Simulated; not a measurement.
A set of 12 reactions (group exchange), with CCSD(T)/CBS values in kJ/mol:

```
                                                                             reaction      ΔE
                         `OCC(O)(F)F` + `[CH3][GaH2]` → `[CH3][GaH][CH2]O` + `OC(F)F`    14.0
                                    `I[SiH2]C1=NC1` + `C=C` → `C=C[SiH2]I` + `C1=NC1`    10.8
                                            `BC[SiH2]CC` + `CF` → `CCCF` + `BC[SiH3]`    17.9
                   `C[O][Al]([OH])[CH2]Cl` + `O=CO` → `C[O][Al]([OH])[OH]` + `O=CCCl`   -89.1
`[GeH3][SiH2][GeH2][GeH3]` + `[SiH3][GeH3]` → `[SiH3][GeH2][GeH2][SiH2][GeH3]` + GeH₄    -8.7
                         `BCB[SiH2]F` + `[OH][AlH2]` → `B[CH2][AlH][OH]` + `B[SiH2]F`   -17.3
            `O[SiH](O)[CH2][GeH3]` + `[Cl][SnH3]` → `[Cl][SnH2][GeH3]` + `C[SiH](O)O`   -59.1
                           `O[SiH](F)[AlH2]` + `C=CC` → `C=[C](C)[AlH2]` + `O[SiH2]F`   -18.4
               `C[SiH](Cl)[SnH3]` + `CC(Cl)CCl` → `C[SiH](Cl)CCl` + `C[CH](Cl)[SnH3]`    26.4
                                    `NCC[SiH2]N` + GeH₄ → `NC[CH2][GeH3]` + `N[SiH3]`    11.8
                                      `BCB[SiH2]F` + `NC=O` → `NC(=O)[SiH2]F` + `BCB`   -10.1
                            `[SiH3]C[SiH2]Br` + `BrCBr` → `Br[SiH2]Br` + `[SiH3]CCBr`  -109.4
```

Gas-phase electronic energies from the program, PBE0-D4/def2-TZVP geometries. CBS: MP2 limit from def2 TZ/QZ plus the TZ coupled-cluster correction, frozen cores. This one scheme is used for every species. DFT in def2-TZVPP. B3LYP here is the variant with VWN-RPA as its local correlation; programs differ in this. def2 core potentials past Kr. For Br, Ga, Ge, I, Sn outer-core shells are correlated without core-valence functions, which leaves a few kJ/mol of doubt a bond. Scalar relativity is left out up to krypton. One conformer a species, not always the lowest.

Task: Give the mean, mean absolute and largest difference (level minus CCSD(T)/CBS, kJ/mol) for: PBE-D4, r2SCAN-D4, PBE0-D4, B3LYP-D4, ωB97X-V, r2SCAN, PBE0, HF/def2-TZVPP, MP2/def2-TZVPP, CCSD(T)/def2-TZVPP, MP2/def2-QZVPP, SCS-MP2/def2-QZVPP, HF/CBS(def2), CCSD/CBS(def2). (An estimate is asked.)

Result: Computed: 
```json
{"level": "PBE-D4", "mean": "5.0", "mean absolute": "6.6", "largest": "25.5"}
{"level": "r2SCAN-D4", "mean": "2.9", "mean absolute": "3.5", "largest": "15.8"}
{"level": "PBE0-D4", "mean": "4.4", "mean absolute": "5.2", "largest": "18.7"}
{"level": "B3LYP-D4", "mean": "1.9", "mean absolute": "2.8", "largest": "10.9"}
{"level": "ωB97X-V", "mean": "3.1", "mean absolute": "4.0", "largest": "11.2"}
{"level": "r2SCAN", "mean": "2.7", "mean absolute": "3.8", "largest": "15.0"}
{"level": "PBE0", "mean": "4.0", "mean absolute": "6.0", "largest": "16.5"}
{"level": "HF/def2-TZVPP", "mean": "0.5", "mean absolute": "5.6", "largest": "17.3"}
{"level": "MP2/def2-TZVPP", "mean": "-1.1", "mean absolute": "3.0", "largest": "-11.6"}
{"level": "CCSD(T)/def2-TZVPP", "mean": "1.3", "mean absolute": "2.1", "largest": "8.1"}
{"level": "MP2/def2-QZVPP", "mean": "-1.9", "mean absolute": "2.7", "largest": "-10.8"}
{"level": "SCS-MP2/def2-QZVPP", "mean": "-1.5", "mean absolute": "2.5", "largest": "-7.8"}
{"level": "HF/CBS(def2)", "mean": "0.4", "mean absolute": "5.7", "largest": "17.4"}
{"level": "CCSD/CBS(def2)", "mean": "-0.2", "mean absolute": "1.4", "largest": "-4.0"}
```

The largest T1 diagnostic in the set is 0.016, for `O=CO` (customary mark 0.02).

CCSD(T)/CBS is a level of theory with its own doubt, and the functionals carry their triple-zeta basis error, so these figures describe this set and don't rank the functionals.

Wall times of runs on species here (5 to 17 atoms): PBE-D4/def2-TZVPP single point (46 runs), 0.35 to 4.3 s each on 2 to 4 threads, plus one NVIDIA H100 GPU for 4 of the runs; r2SCAN-D4/def2-TZVPP single point (46 runs), 0.55 to 8 s each on 2 to 4 threads, plus one NVIDIA H100 GPU for 4 of the runs; wB97X-V/def2-TZVPP single point (46 runs), 0.75 to 13 s each on 2 to 4 threads, plus one NVIDIA H100 GPU for 4 of the runs; MP2/def2-QZVPP single point (39 runs), 4.4 to 49 s each on 2 to 4 threads, plus one NVIDIA H100 GPU for 4 of the runs; CCSD(T)/def2-QZVPP single point (6 runs), 7 s to 8 min each on 2 to 4 threads, plus one NVIDIA H100 GPU for one of the runs; PBE0-D4/def2-TZVP vibrational analysis (35 runs), 7 s to 5.2 min each on 2 to 4 threads, plus one NVIDIA H100 GPU for one of the runs. They ran on various AMD EPYC, Arm Neoverse and Intel Xeon processors (where recorded). Some hosts and some GPUs were shared, and the program was a development build.
